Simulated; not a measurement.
Program: an electronic-structure code.

The input (input.yaml):

```yaml
crystal:
  lattice:
    - [0.0, 5.43, 5.43]
    - [5.43, 0.0, 5.43]
    - [5.43, 5.43, 0.0]
  atoms:
    - { symbol: Si, position: [0.08251465, -0.04568377, 0.00212804] }
    - { symbol: Si, position: [0.15229777, 0.11144212, 0.14211856] }
    - { symbol: Si, position: [0.01488929, -0.04459986, 0.51143645] }
    - { symbol: Si, position: [0.19813171, 0.03387525, 0.59962857] }
    - { symbol: Si, position: [-0.05298781, 0.4910395, 0.05457843] }
    - { symbol: Si, position: [0.05886464, 0.61350221, 0.18573713] }
    - { symbol: Si, position: [-0.0558932, 0.48418103, 0.58697338] }
    - { symbol: Si, position: [0.11539522, 0.59151377, 0.66226422] }
    - { symbol: Si, position: [0.51312195, 0.01463031, -0.04346653] }
    - { symbol: Si, position: [0.65321548, 0.17823697, 0.03193644] }
    - { symbol: Si, position: [0.55171321, 0.05113772, 0.417904] }
    - { symbol: Si, position: [0.64506545, 0.1574774, 0.60156312] }
    - { symbol: Si, position: [0.42414861, 0.5576489, 0.00130603] }
    - { symbol: Si, position: [0.57789039, 0.64169074, 0.12766656] }
    - { symbol: Si, position: [0.48312433, 0.54171122, 0.49739367] }
    - { symbol: Si, position: [0.59610658, 0.67074979, 0.627259] }
    - { symbol: B, position: [0.92996781, 0.18970274, 0.78331342], spin: 1.0 }
magnetization:
  spin_polarized: true
basis:
  ecutwfc: 420.0
kpoints:
  mp_grid: { grid: [2, 2, 2] }
hamiltonian:
  xc: pbe
  pseudopotentials: { kind: paw, paw: { folder: soft_1 } }
scf:
  occupations: { method: fermi_dirac, width: 0.05 }
  lower_state_search: "off"
  max_iter: 54
md:
  timestep: 1
  n_steps: 25
  ensemble: nvt_langevin
  initial_velocities: maxwell_boltzmann
  seed: 476814
```

Run as:

```bash
$ dft run input.yaml --threads 1 --pin off --max-ram 3072MiB --backend cpu --events-out ev --progress --plain --runs-dir out
```

What does the program answer?

The program refused the input.

```
Error: invalid value for `md.temperature`: is required — the nvt_* ensembles, npt_langevin and the maxwell_boltzmann velocity draw need a target temperature in K
```

The PBE dynamics run behind this (17 atoms in its input) lasted 0.02 s of wall time on one thread of Arm Neoverse V1. The host was shared, so the time is rough. The program was a development build.
